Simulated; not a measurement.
Consider the substitution at a C–Si bond: `C=[C]([AlH2])[SiH2]S` + CH₃SH → `C=[C]([AlH2])SC` + `[SiH3]S`.

Isolated molecules relaxed with PBE0-D4/def2-TZVP; ΔE leaves out vibrations. CBS: MP2 limit from def2 TZ/QZ plus the TZ coupled-cluster correction, frozen cores. This one scheme is used for every species. Functionals use def2-TZVPP. HSE06 is defined as in plane-wave codes. One conformer a species, not always the lowest. Close contacts that the SMILES don't draw, and that count in the energies: S···Al 2.57 Å in `C=[C]([AlH2])[SiH2]S`.

`C=[C]([AlH2])[SiH2]S`:

Z-matrix (Å, degrees):
```
Al
C 1 1.997
S 1 2.574 2 82.4
Si 1 2.941 2 37.9 3 17.4
H 1 1.591 2 118.6 3 -102.5
H 1 1.591 2 116.5 3 97.8
C 2 1.334 1 133.0 3 153.2
H 3 1.346 1 92.4 2 -79.2
H 4 1.488 1 143.2 2 -77.7
H 4 1.484 1 106.6 2 110.3
H 7 1.091 2 123.7 1 -172.5
H 7 1.090 2 122.0 1 7.3
```

CH₃SH:

```xyz
6

C     0.426    0.195    0.147
S    -0.840   -1.089    0.046
H     0.850    0.417   -0.831
H     1.214   -0.206    0.784
H     0.038    1.104    0.606
H    -1.689   -0.422   -0.752
```

`C=[C]([AlH2])SC`:

Z-matrix (Å, degrees):
```
C
S 1 1.796
H 1 1.091 2 111.9
H 1 1.091 2 111.9 3 -123.6
H 1 1.091 2 105.9 3 118.2
C 2 1.745 1 103.5 3 61.9
Al 6 1.947 2 128.8 1 -0.0
C 6 1.345 2 118.8 1 180.0
H 7 1.586 6 124.1 2 -0.0
H 7 1.585 6 114.6 2 -180.0
H 8 1.089 6 123.3 2 -0.0
H 8 1.086 6 120.7 2 -180.0
```

`[SiH3]S`:

Cartesian coordinates in Å:
```
Si 0.119 -0.501 0.116
S 0.179 1.627 0.304
H -1.252 -1.031 0.328
H 1.025 -1.002 1.177
H 0.603 -0.946 -1.215
H -0.673 1.852 -0.710
```

Q: Is it downhill or uphill in electronic energy at CCSD(T)/CBS, and by how much? (Best estimate.)

A: Computed: Uphill: ΔE = +0.56 eV.

Q: What do these levels give: r2SCANh-D4, BHLYP-D4, CAM-B3LYP-D4, ωB97X-V, revPBE, r2SCANh, HSE06, HF/def2-SVP, MP2/def2-TZVPP, CCSD(T)/def2-TZVPP, HF/CBS(def2), MP2/CBS(def2)? (Estimate.)

A: the program gave: r2SCANh-D4 0.58, BHLYP-D4 0.55, CAM-B3LYP-D4 0.52, ωB97X-V 0.56, revPBE 0.53, r2SCANh 0.57, HSE06 0.58, HF/def2-SVP 0.53, MP2/def2-TZVPP 0.56, CCSD(T)/def2-TZVPP 0.58, HF/CBS(def2) 0.45, MP2/CBS(def2) 0.55 eV.

Largest T1 diagnostic among the species: 0.012.

In def2-TZVPP, CCSD(T) changes the Hartree–Fock value by +0.12 eV (the triples alone add +0.01 eV) and MP2 changes it by +0.10 eV. From BLYP to BHLYP (50 % exact exchange), in def2-TZVPP and without D4, ΔE moves by +0.06 eV.

Wall-clock times of runs on species here (6 to 12 atoms): CCSD(T)/def2-SVP single point (4 runs), 0.2 to 6 s each; PBE0-D4/def2-TZVPP single point (4 runs), 0.35 to 3.9 s each; B3LYP-D4/def2-TZVPP single point (4 runs), 0.5 to 6.5 s each; r2SCANh-D4/def2-TZVPP single point (4 runs), 0.65 to 7 s each; PBE0-D4/def2-TZVP relaxation (4 runs), 2.7 to 60 s each; PBE0-D4/def2-TZVP vibrational analysis (4 runs), 7.5 s to 3.7 min each. They ran on 2 to 4 threads of various Arm Neoverse and Intel Xeon processors (where recorded). Some hosts were shared with other jobs. The program was a development build.
